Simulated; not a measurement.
Ideal-gas functions of `[OH][Al]([SiH3])[Br]` at 800 K and 1 bar, from a frequency run at PBE0-D4/def2-TZVP.

Molar mass 155.0 g/mol, point group C1 (symmetry number 1), electronic degeneracy 1, moments of inertia 136.259, 409.52, 539.937 u Å². Harmonic wavenumbers (cm⁻¹, unscaled): 28, 85, 164, 166, 307, 385, 447, 461, 486, 639, 847, 884, 935, 936, 2210, 2220, 2228, 3947.

Use S(trans) = R[1.5 ln M + 2.5 ln T − 1.1517]; rotational temperatures θ = 24.2544 K / I; S(rot) = R[ln(√π/σ · √(T³/θAθBθC)) + 1.5]; for each mode x = 1.438777 ν̃/T, S = R[x/(eˣ − 1) − ln(1 − e⁻ˣ)] and H = RT x/(eˣ − 1); 1 cm⁻¹ = 0.0119627 kJ/mol; R = 8.31446 J/(mol·K).

Question: By hand: the entropy, in J/(mol·K).

Answer: Translation 192.3. Rotation: θ = 0.178, 0.0592, 0.0449 K, giving 132.4. Vibration, mode by mode: 33.16, 23.94, 18.50, 18.40, 13.36, 11.53, 10.35, 10.11, 9.69, 7.60, 5.58, 5.28, 4.91, 4.90, 0.79, 0.78, 0.77, 0.06, in all 179.7. Electronic 0.0. Sum 504.4 J/(mol·K).

Question: By hand: H − E and G − E in kJ/mol, counted from the electronic energy.

Answer: Zero-point energy ½ × 17375 × 0.0119627 = 103.9; thermal vibration 62.2; translation, rotation and pV give 4 RT = 26.6. H − E = 192.7 kJ/mol, and G − E = 192.7 − 800 × 504.4/1000 = -210.8 kJ/mol.

Vibration gives 36 % of the entropy, 57.1 J/(mol·K) of it from the modes under 150 cm⁻¹: soft modes count most, and the harmonic formula is weakest for them. The sum counts one conformer and one mirror image; others add a mixing term.

Wall times of runs on this molecule (8 atoms): PBE0-D4/def2-TZVP relaxation, 21 s; PBE0-D4/def2-TZVP vibrational analysis, 94 s. They ran on 4 threads of AMD EPYC 7B13. The hosts were shared with other jobs. The program was a development build.
